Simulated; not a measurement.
Basis sets compared for (Me2In-mu-CCH)2 (C8H14In2). Charge 0, multiplicity 1. Geometry PBE-D4/def2-SVP. The program on 2 threads of AMD EPYC 7R13 on a shared host and a share (18 GiB) of an NVIDIA H100 80GB HBM3; times are rough, and most runs start from earlier orbitals.

| atom | x (Å) | y (Å) | z (Å) |
| --- | --- | --- | --- |
| In1 | 0.8378 | 0.4837 | 1.3253 |
| C2 | 1.1421 | 2.6312 | 1.2323 |
| C3 | 1.2824 | -1.2250 | 2.5880 |
| C4 | 1.4431 | -0.2541 | -0.8259 |
| C5 | 2.5240 | -0.4316 | -1.4099 |
| In6 | -0.8392 | -0.4839 | -1.3272 |
| C7 | -1.2637 | 1.2382 | -2.5800 |
| C8 | -1.1721 | -2.6286 | -1.2651 |
| C9 | -1.4460 | 0.2321 | 0.8278 |
| C10 | -2.5059 | 0.4081 | 1.4494 |
| H11 | 0.7139 | 3.0019 | 0.2819 |
| H12 | 0.6316 | 3.1251 | 2.0813 |
| H13 | 2.2230 | 2.8679 | 1.2641 |
| H14 | 0.8480 | -1.0809 | 3.5960 |
| H15 | 0.8385 | -2.1255 | 2.1232 |
| H16 | 2.3778 | -1.3595 | 2.6746 |
| H17 | 3.4685 | -0.5870 | -1.9194 |
| H18 | -0.8768 | 2.1422 | -2.0728 |
| H19 | -2.3552 | 1.3426 | -2.7321 |
| H20 | -0.7643 | 1.1270 | -3.5616 |
| H21 | -2.2575 | -2.8456 | -1.2493 |
| H22 | -0.7056 | -3.0275 | -0.3446 |
| H23 | -0.7127 | -3.1130 | -2.1481 |
| H24 | -3.4319 | 0.5623 | 1.9923 |

In the def2 sets In takes a core potential; there is no spin–orbit coupling. Single mean-field runs in def2-TZVP are fitted with def2-universal-jkfit.

Binding counts from free atoms (In doublet, C triplet, H doublet) in the same basis, without a counterpoise term.

```
           level  functions  energy (Eh)  HOMO (eV)  LUMO (eV)  binding per atom (eV)  wall time
 PBE-D4/def2-SVP        234    -692.7479      -5.89      -1.76                   4.01        3 s
PBE0-D4/def2-SVP        234    -692.7909      -7.03      -0.93                   3.95      4.6 s
```

Estimate the rows for PBE-D4/def2-TZVP, PBE0-D4/def2-TZVP.


| level | functions | energy (Eh) | HOMO (eV) | LUMO (eV) | binding per atom (eV) | wall time |
| --- | --- | --- | --- | --- | --- | --- |
| PBE-D4/def2-TZVP | 432 | -693.1212 | -6.01 | -1.92 | 4.00 | 2.7 s |
| PBE0-D4/def2-TZVP | 432 | -693.1535 | -7.10 | -1.07 | 3.93 | 2.9 s |
